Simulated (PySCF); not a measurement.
These 2 structures share the formula C9H11N. The calculation used PySCF, PBE0-D3(BJ)/def2-SVP geometry optimisation, gas phase. Energies are electronic, without zero-point or thermal terms, for one conformer each. No frequencies were run at this level. Point groups hold within 0.08 Å.

Question: Order them by energy at this level, lowest first, and give relative energies in kcal/mol.
A. `[CH3:1][C:2]([CH3:3])=[N:4][c:5]1[cH:6][cH:7][cH:8][cH:9][cH:10]1` with C2–N4–C5–C6 112°
B. `[N:1]#[C:2][C:3]1=[C:4]=[CH:5][CH2:6][CH2:7][CH2:8][CH2:9][CH2:10]1` with C4–C5–C6–C7 -74°, C5–C6–C7–C8 61°, C6–C7–C8–C9 -79°, C7–C8–C9–C10 114°

Answer: A (0.0), B (47.3).

As drawn, the lower has an aromatic ring and a C=N bond, which the higher lacks; the higher has a C≡N group, cumulated double bonds and a C=C bond outside aromatic rings, which the lower lacks.

```tsv
SMILES	E (Eh)	E rel (kcal/mol)	dipole (D)	point group	A, B, C (MHz)
CC(C)=Nc1ccccc1	-403.57224	0.0	2.27	C1	3371, 780.8, 721.0
N#CC1=C=CCCCCC1	-403.49680	47.3	5.20	C1	2290, 957.0, 767.4
```

Run times: of two timed runs behind this (PBE0-D3(BJ)/def2-SVP geometry optimisation; inputs of 21 atoms), the shorter took 2.4 min of wall time and the longer 4.4 min, on one thread of Arm Neoverse V1 (where recorded). Some hosts were shared, so the times are rough.
